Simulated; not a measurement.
A set of 12 reactions (ligand exchange), with CCSD(T)/CBS values in kJ/mol:

```csv
reaction,ΔE
`[OH][GeH2][SiH](O)O` + `O[SiH2]O` → `O[SiH2]O[SiH](O)O` + `[OH][GeH3]`,-132.0
`F[Si](F)(O[SiH3])O[SiH3]` + HCl → `F[Si](Cl)(O[SiH3])O[SiH3]` + H–F,50.8
`C[O][Al]([OH])[SH]` + HBr → `C[O][Al]([SH])[Br]` + H₂O,-38.2
`CB[BH][AlH][NH2]` + CH₃OH → `CBBOC` + `[NH2][AlH2]`,-83.5
`[NH2][Al]([OH])[SiH2]Cl` + HBr → `Cl[SiH2]Br` + `[NH2][AlH][OH]`,-88.6
`ClC[SiH2][SnH3]` + H–F → `F[SiH2][SnH3]` + `CCl`,-121.2
`N[CH2][SnH3]` + `FCS` → `FC[S][SnH3]` + CH₃NH₂,-87.8
`F[SiH2]P[SiH3]` + `[AlH2][NH][SiH3]` → `[AlH2][N]([SiH3])[SiH3]` + `F[SiH2]P`,-25.4
`F[Si](F)(Cl)[GeH3]` + `OC#C[SiH3]` → `[SiH3]C#C[O][GeH3]` + `F[SiH](F)Cl`,-33.3
`O=C[SiH2]F` + `B[SeH]` → `B[Se][SiH2]F` + `C=O`,-80.7
`C[S][In]([Cl])[Cl]` + HCl → `[Cl][In]([Cl])[Cl]` + CH₃SH,-15.2
`[SiH3][SiH2]I` + `OB(O)Br` → `OB(Br)O[SiH3]` + `[SiH3]I`,-84.7
```

Calculated with an electronic-structure code (gas phase, PBE0-D4/def2-TZVP geometries, no zero-point term in ΔE). CBS: MP2 limit from def2 TZ/QZ plus the TZ coupled-cluster correction, frozen cores. This one scheme is used for every species. DFT in def2-TZVPP. B3LYP here is the variant with VWN-RPA as its local correlation; programs differ in this. Elements past krypton have def2 core potentials. For Br, Ge, I, In, Se, Sn outer-core shells are correlated without core-valence functions, which leaves a few kJ/mol of doubt a bond. Scalar relativity is left out up to krypton. Each species was taken in one conformer, which may not be the lowest. Close contacts that the SMILES don't draw, and that count in the energies: H···B 1.32 Å in `CB[BH][AlH][NH2]`.

Give the mean, mean absolute and largest difference (level minus CCSD(T)/CBS, kJ/mol) for: r2SCAN-D4, B3LYP-D4, ωB97X-V, ωB97M-V, PBE, B3LYP, HF/def2-TZVPP, SCS-MP2/def2-TZVPP, CCSD/def2-TZVPP, CCSD(T)/def2-TZVPP, MP2/def2-QZVPP, SCS-MP2/def2-QZVPP, MP2/CBS(def2), CCSD/CBS(def2). (An estimate is asked.)

The program gave:
```json
{"level": "r2SCAN-D4", "mean": "2.4", "mean absolute": "4.5", "largest": "9.8"}
{"level": "B3LYP-D4", "mean": "-0.7", "mean absolute": "4.9", "largest": "-21.7"}
{"level": "ωB97X-V", "mean": "-1.2", "mean absolute": "4.6", "largest": "-18.4"}
{"level": "ωB97M-V", "mean": "-1.1", "mean absolute": "3.2", "largest": "-6.7"}
{"level": "PBE", "mean": "10.5", "mean absolute": "11.8", "largest": "27.2"}
{"level": "B3LYP", "mean": "-1.2", "mean absolute": "8.4", "largest": "-24.8"}
{"level": "HF/def2-TZVPP", "mean": "-19.2", "mean absolute": "23.1", "largest": "-90.2"}
{"level": "SCS-MP2/def2-TZVPP", "mean": "-5.0", "mean absolute": "7.2", "largest": "-17.2"}
{"level": "CCSD/def2-TZVPP", "mean": "-1.7", "mean absolute": "6.3", "largest": "-19.4"}
{"level": "CCSD(T)/def2-TZVPP", "mean": "0.5", "mean absolute": "3.6", "largest": "-6.6"}
{"level": "MP2/def2-QZVPP", "mean": "-2.8", "mean absolute": "4.8", "largest": "-10.5"}
{"level": "SCS-MP2/def2-QZVPP", "mean": "-5.6", "mean absolute": "6.6", "largest": "-14.9"}
{"level": "MP2/CBS(def2)", "mean": "-2.7", "mean absolute": "5.6", "largest": "-12.5"}
{"level": "CCSD/CBS(def2)", "mean": "-2.2", "mean absolute": "3.0", "largest": "-12.8"}
```

The largest T1 diagnostic in the set is 0.015, for `C=O` (customary mark 0.02).

CCSD(T)/CBS is a level of theory with its own doubt, and the functionals carry their triple-zeta basis error, so these figures describe this set and don't rank the functionals.

Wall times of runs on species here (2 to 13 atoms): PBE0-D4/def2-TZVPP single point (45 runs), 0.15 to 16 s each on 2 to 4 threads, plus one NVIDIA H100 GPU for 3 of the runs; r2SCAN-D4/def2-TZVPP single point (45 runs), 0.45 to 18 s each on 2 to 4 threads, plus one NVIDIA H100 GPU for 3 of the runs; wB97X-V/def2-TZVPP single point (45 runs), 0.4 to 17 s each on 2 to 4 threads, plus one NVIDIA H100 GPU for 3 of the runs; CCSD(T)/def2-QZVPP single point (13 runs), 0.75 s to 3.2 min each on 2 to 4 threads, plus one NVIDIA H100 GPU for 2 of the runs; CCSD(T)/def2-TZVPP single point (45 runs), 0.25 s to 9.7 min each on 2 to 4 threads, plus one NVIDIA H100 GPU for 6 of the runs; PBE0-D4/def2-TZVP vibrational analysis (37 runs), 0.8 s to 4.1 min each on 2 to 4 threads, plus one NVIDIA H100 GPU for one of the runs. They ran on various AMD EPYC, Arm Neoverse and Intel Xeon processors (where recorded). Some hosts and some GPUs were shared, and the program was a development build.
